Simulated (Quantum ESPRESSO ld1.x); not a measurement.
Input (ld1.x (Quantum ESPRESSO 7.5)):

```
 &input
    zed=68.0,
    iswitch=1,
    rel=1,
    dft='REVPBE',
    config='[Ar] 3d10',
    verbosity='high',
    prefix='ld1',
    max_out_wfc=37,
    file_charge='ld1.rho',
 /
```

Command: `OMP_NUM_THREADS=1 ld1.x < ld1.in > ld1.out`

Output (excerpt):

```
     Program LD1 v.7.5 starts

     --------------------------- All-electron run ----------------------------

     scalar relativistic calculation

     atomic number is 68.00
     dft =REVPBE   lsd =0 sic =0 latt =0  beta=0.20 tr2=1.0E-14
     Exchange-correlation= REVPBE
                           (   1   4   4   4   0   0   0)
     mesh =2105 r(mesh) = 100.73490 a.u. xmin = -8.00 dx = 0.00800
     1 Ry =  13.60569312 eV, c = 137.03599908

     n l     nl                  e(Ry)          e(Ha)          e(eV)
     1 0     1S 1( 2.00)   -4353.007550550   -2176.503775275 -59225.6848949
     2 0     2S 1( 2.00)    -841.087927533    -420.543963767 -11443.5842315
     2 1     2P 1( 6.00)    -759.588179357    -379.794089679 -10334.7236682
     3 0     3S 1( 2.00)    -284.287375195    -142.143687597  -3867.9267856
     3 1     3P 1( 6.00)    -259.392554919    -129.696277459  -3529.2155006
     3 2     3D 1(10.00)    -229.340752623    -114.670376312  -3120.3399008

     final scf error:  7.1E-15 reached in  24 iterations

     Etot =  -24141.723876 Ry,  -12070.861938 Ha, -328464.886516 eV

     Ekin =   26320.884785 Ry,   13160.442392 Ha,  358113.881108 eV
     Encl =  -54944.107362 Ry,  -27472.053681 Ha, -747552.663683 eV
     Eh   =    4905.408277 Ry,    2452.704138 Ha,   66741.479654 eV
     Exc  =    -423.909575 Ry,    -211.954788 Ha,   -5767.583595 eV
```

Run on one thread of a shared host, so times are rough (Intel(R) Xeon(R) Processor @ 2.60GHz): 0.4 s of CPU time, 1.5 s wall, 24 iterations on 2105 mesh points.
